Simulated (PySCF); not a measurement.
Level of theory: PySCF 2.14.0 with PBE-D3(BJ)/def2-TZVP // BP86-D3(BJ)/def2-SVP. All species are isolated molecules in the gas phase. One relaxed conformer stands for a flexible species; it need not be the lowest. 

Reference species: [Nb(Cl)5] (neutral, multiplicity 1).

```yaml
HOMO–LUMO gap: 2.82 eV
mean_distance_from_the_central_atom_to_its_bonded_neighbours: 2.309 Å
coordination_number: 5
HOMO: -7.85 eV
```

After one change: the HOMO–LUMO gap falls by 0.27 eV; the mean distance from the central atom to its bonded neighbours falls by 0.049 Å; the coordination number stays essentially unchanged; the HOMO goes up by 1.03 eV.

Problem. Name the change that produced these shifts. The new species is one of these.
(A) [Nb(Cl)(CH3)4]
(B) [Nb(Cl)3(CH3)2]
(C) [Nb(Cl)2(CH3)3]
(D) [Nb(Cl)4(CH3)]

Solution. B, [Nb(Cl)3(CH3)2]
